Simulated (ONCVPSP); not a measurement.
Pseudopotential generation for Mo: ONCV, PBE, scalar-relativistic.

ONCVPSP 4.0.1 input, shortened (lines: element, Z, core and valence counts, functional; n l f; lmax; l rc ep ncon nbas qcut; lloc lpopt rc5 dvloc0; l nproj debl; icmod fcfact rcfact), PBE, scalar-relativistic:

```
  Mo 42.00    7    3        4      upf
    1    0    2.00
    2    0    2.00
    2    1    6.00
    3    0    2.00
    3    1    6.00
    3    2   10.00
    4    0    2.00
    4    1    6.00
    4    2    5.50
    5    0    0.50
    2
    0    3.05    0.00    4    9    1.70
    1    1.25    0.00    4    7    7.60
    2    2.30    0.00    5   10    6.50
    4    5    0.85    0.00
    0    2    1.80
    1    3    3.90
    2    2    1.90
    0    0.00    0.00
```

All-electron outer shells of the reference configuration (PBE, scalar-relativistic, ld1.x):

| shell | level (eV) | outermost node (bohr) | outermost maximum (bohr) |
| --- | --- | --- | --- |
| 4s | -63.19 | 0.51 | 0.99 |
| 4p | -37.39 | 0.52 | 1.08 |
| 5s | -3.74 | 1.35 | 3.00 |
| 4d | -2.97 | 0.53 | 1.40 |

(1) Estimate the cutoffs (Ha) at which the residual kinetic energy of the hardest occupied pseudo-wave falls to 1 and 0.1 mHa per electron.

(2) Does the potential have ghost states?

(3) Which valence shell sets the plane-wave cutoff?

(4) Tests: 4p6 4d5 5s1; 4p6 4d5 5s0; 4p6 4d4 5s0; 4p5 4d5 5s1. Which has the largest error in its energy relative to the reference configuration, and how large is it?

Answers

(1) 29 Ha and 81 Ha.

(2) Ghosts flagged at negative energy: s at -227.2 eV; GHOST(+) flagged for s at 39.9 eV, p at 474.3 eV. A true bound ghost makes a file unfit for plane-wave use.

(3) 4p: 29 Ha for 1 mHa per electron, against 15 Ha for 4d.

(4) 4p5 4d5 5s1, with -66 meV (all-electron minus pseudo) on +43.69 eV.

Time and hardware: the ONCVPSP run behind this took 4.7 s of wall time on one thread (processor not recorded).
